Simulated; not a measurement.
CH5FOSi2 can be A, `F[Si@@H]1O[C@H]1[SiH3]`, or B, `O=C[SiH2][SiH2]F`.

Computed with an electronic-structure code on PBE0-D4/def2-TZVP structures; ΔE is electronic, products minus reactants. CCSD(T)/CBS is the MP2 limit (def2-TZVPP, def2-QZVPP) plus CCSD(T) − MP2 in def2-TZVPP, frozen cores. DFT in def2-TZVPP. B3LYP here is the variant with VWN-RPA as its local correlation; programs differ in this. Each species was taken in one conformer, which may not be the lowest.

**Question.** Which isomer does CCSD(T)/CBS put lower? Give the gap. (An estimate is asked.)

**Answer.** The program gave: A, by 12.5 kcal/mol.

**Question.** Give E(B) − E(A) in kcal/mol with PBE0-D4, HF/def2-TZVPP, CCSD/def2-TZVPP, B3LYP-D4, MP2/def2-TZVPP, r2SCAN-D4, ωB97M-V. (Estimate.)

**Answer.** The program gave: PBE0-D4 10.9, HF/def2-TZVPP 5.6, CCSD/def2-TZVPP 11.0, B3LYP-D4 9.1, MP2/def2-TZVPP 15.6, r2SCAN-D4 13.2, ωB97M-V 13.2. None reverses the order clearly.

Largest T1 diagnostic: 0.015.

In def2-TZVPP, CCSD(T) changes the Hartree–Fock value by +5.8 kcal/mol (the triples alone add +0.4 kcal/mol) and MP2 changes it by +10.0 kcal/mol. From PBE to PBE0 (25 % exact exchange), in def2-TZVPP and without D4, E(B) − E(A) moves by +1.5 kcal/mol.

Wall-clock times of runs on species here (10 atoms): PBE0-D4/def2-TZVPP single point (2 runs), 2.8 s each; B97M-V/def2-TZVPP single point, 4.8 s; MP2/def2-QZVPP single point (2 runs), 18 to 22 s each; CCSD(T)/def2-TZVPP single point (2 runs), 53 s to 2.3 min each. They ran on 4 threads of Arm Neoverse V1 (where recorded). Some hosts were shared, and the program was a development build.
